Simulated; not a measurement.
C$_{3}$H$_{3}$, charge +1, triplet, at a GFN2-xTB geometry of the parent state (a state made from the parent by changing its charge; the spin is typed, not shown lowest); HF/6-31G run with an electronic-structure code.

Here is a job for the program.
Input:
```yaml
crystal:
  periodic: [false, false, false]
  atoms:
    - {symbol: C, position_ang: [1.30815180, -0.19129891, 0.14654059]}
    - {symbol: C, position_ang: [0.10901014, -0.01594121, 0.01221143]}
    - {symbol: C, position_ang: [-1.22056561, 0.17849066, -0.13672909]}
    - {symbol: H, position_ang: [2.33913641, -0.34206600, 0.26203260]}
    - {symbol: H, position_ang: [-1.59247811, 1.02636034, -0.68281534]}
    - {symbol: H, position_ang: [-1.92623626, -0.51179755, 0.28864513]}
basis:
  gaussian:
    orbitals: 6-31G
hamiltonian:
  xc: hf
total_charge: 1
magnetization: {spin_polarized: false, initial_magnetization: 2}
```

The log (banner, timings and long lists left out):

```
Functional definition: HF
477 factors; integrals over basis functions are off by at most 2.6e-4 eV
mean field evaluation 1: about -3123.3417 eV, gradient 2.1e1 eV
mean field evaluation 2: about -3123.3531 eV, gradient 2.1e1 eV
mean field evaluation 4: about -3125.2970 eV, gradient 3.8e0 eV
mean field evaluation 8: about -3125.4115 eV, gradient 1.9e-1 eV
mean field evaluation 16: about -3125.4124 eV, gradient 1.6e-5 eV
mean field evaluation 32: about -3124.9694 eV, gradient 3.7e-1 eV
mean field evaluation 64: about -3125.4029 eV, gradient 3.0e-2 eV
mean field -3125.41238547 eV, -114.8567866856 hartree, gradient 1.6e-5 eV, S^2 2.000000; 3 other end points of the search recorded, 0 dependent functions left out
reference -3125.41238547 eV, -114.8567866856 hartree; 11, 9 occupied and 22, 24 virtual orbitals, 477 factors
Total energy: -3125.41238547 eV, -114.8567866856 hartree
```
